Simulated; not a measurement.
These are the eigenvalues of the occupied orbitals of an atom or ion with whole-number occupations (hartree). Calculated with a radial shooting solver on a logarithmic mesh with Libxc functionals: non-relativistic Kohn-Sham, PBE, spin-polarised, spherical densities, point nucleus.

| orbital | eigenvalue |
|---|---|
| 1s up | -5153.206 |
| 1s down | -5153.204 |
| 2s up | -925.6629 |
| 2s down | -925.6560 |
| 2p up | -900.4506 |
| 2p down | -900.4442 |
| 3s up | -248.0685 |
| 3s down | -248.0653 |
| 3p up | -235.2850 |
| 3p down | -235.2816 |
| 3d up | -211.3881 |
| 3d down | -211.3832 |
| 4s up | -70.23327 |
| 4s down | -70.22795 |
| 4p up | -63.99613 |
| 4p down | -63.99033 |
| 4d up | -52.27907 |
| 4d down | -52.27240 |
| 4f up | -35.79100 |
| 4f down | -35.78476 |
| 5s up | -18.47213 |
| 5s down | -18.46014 |
| 5p up | -15.79963 |
| 5p down | -15.78747 |
| 5d up | -10.97174 |
| 5d down | -10.95777 |
| 6s up | -4.97640 |
| 5f up | -4.91813 |
| 5f down | -4.89148 |
| 6s down | -4.86862 |
| 6p up | -4.11427 |
| 6p down | -3.99723 |
| 6d up | -2.73198 |

Which element is it, and in what charge state? The configuration may be excited. Open shells, if any, are filled with parallel spins first.

Answer. Z = 108, hassium, charge +6: Hs6+ in [Hg] 5f14 6p5 6d3. The list shows which subshells hold electrons but not how many an open one holds; the 1s level, -5153.2 hartree, gives Z - s = 101.5 by -(Z - s)^2/2, which with screening narrows Z to a few neighbours, and the depths of the outer levels then fix element, charge and occupations together.

Time and hardware: the calculation behind this took 0.21 s of wall time on one thread (processor not recorded).
